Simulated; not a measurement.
One change: `C[O][AlH][SiH2][SiH3]` becomes `COB[SiH2][SiH3]`.

PBE0-D4/def2-TZVP geometries, multiplicity 1. Each molecule was computed in one conformer, which needn't be the lowest.

```json
{"property": "size of the dipole moment (PBE/def2-TZVPP) / D", "`C[O][AlH][SiH2][SiH3]`": "0.70"}
{"property": "LUMO energy (PBE/def2-TZVPP) / eV", "`C[O][AlH][SiH2][SiH3]`": "-2.29"}
{"property": "HOMO energy (PBE0/def2-TZVPP) / eV", "`C[O][AlH][SiH2][SiH3]`": "-7.33"}
{"property": "LUMO energy (ωB97M-V/def2-TZVPP) / eV", "`C[O][AlH][SiH2][SiH3]`": "0.06"}
{"property": "size of the dipole moment (B3LYP/def2-TZVPP) / D", "`C[O][AlH][SiH2][SiH3]`": "0.70"}
{"property": "HOMO–LUMO gap (ωB97M-V/def2-TZVPP) / eV", "`C[O][AlH][SiH2][SiH3]`": "9.36"}
```

Question: What does the change do to each property? (Best estimate.)

Answer: Computed: 
```
                                        property  `COB[SiH2][SiH3]`  shift
  size of the dipole moment (PBE/def2-TZVPP) / D               2.38   1.68
               LUMO energy (PBE/def2-TZVPP) / eV              -2.07   0.22
              HOMO energy (PBE0/def2-TZVPP) / eV              -7.56  -0.23
           LUMO energy (ωB97M-V/def2-TZVPP) / eV               0.69   0.63
size of the dipole moment (B3LYP/def2-TZVPP) / D               2.38   1.68
         HOMO–LUMO gap (ωB97M-V/def2-TZVPP) / eV              10.30   0.94
```

With PBE0 the HOMO falls by 0.23 eV and the LUMO rises by 0.40 eV, so the gap widens by about 0.63 eV. PBE moves the HOMO by -0.18 eV and ωB97M-V by -0.30 eV. Dipoles are sizes alone; their direction can turn.

B3LYP here is the variant with VWN-RPA as its local correlation; programs differ in this.

Positive LUMOs are unbound, so they and the gaps depend on the basis.

Wall-clock times of runs on species here (14 atoms): PBE0-D4/def2-TZVPP single point (2 runs), 4.1 to 4.8 s each; wB97M-V/def2-TZVPP single point (2 runs), 16 s each; PBE0-D4/def2-TZVP relaxation (2 runs), 29 s to 3.4 min each. They ran on 4 threads of Arm Neoverse V2 or Intel Xeon Platinum 8259CL. The hosts were shared, so the times are rough. The program was a development build.
